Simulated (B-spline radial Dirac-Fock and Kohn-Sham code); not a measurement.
Method: Dirac-Fock (average of configuration) total-energy differences with a finite nucleus, the Breit interaction including its frequency dependence, and self-energy and vacuum-polarisation corrections. Computed with an atomic code on a B-spline grid. Free neutral atoms.

Question: Order these X-ray lines by photon energy, lowest first.
A. Au Mα1
B. Nb Lβ3
C. Tl Mα1
D. Ir Mζ1
E. Cd Lη
F. Th Mζ2

Answer: D (1541.6 eV), A (2125.0 eV), C (2272.6 eV), F (2315.5 eV), B (2337.9 eV), E (2954.9 eV).
